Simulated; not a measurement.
Input:

Input:
```yaml
crystal:
  periodic: [false, false, false]
  atoms:
    - {symbol: C, position_ang: [-2.22231308, -0.11713259, -0.57264292]}
    - {symbol: C, position_ang: [-1.09245782, -0.62128850, -0.15998845]}
    - {symbol: C, position_ang: [0.24645936, -0.22082959, -0.68769343]}
    - {symbol: Cl, position_ang: [1.28299656, 0.46535878, 0.63620203]}
    - {symbol: H, position_ang: [-3.27700219, -0.23250955, -0.38409267]}
    - {symbol: H, position_ang: [-1.08584117, -1.38963552, 0.61730499]}
    - {symbol: H, position_ang: [0.16493899, 0.54322610, -1.45422087]}
    - {symbol: H, position_ang: [0.79683194, -1.07667620, -1.07247715]}
basis:
  gaussian:
    orbitals: def2-TZVPD
hamiltonian:
  xc: {name: B2GP-PLYP}
magnetization: {spin_polarized: true, initial_magnetization: 1}
correlation: {electrons: outside_noble_gas}
```

Task: Predict the final energy.

Result: -576.55898 Eh (B2GP-PLYP/def2-TZVPD). The basis has 193 functions.
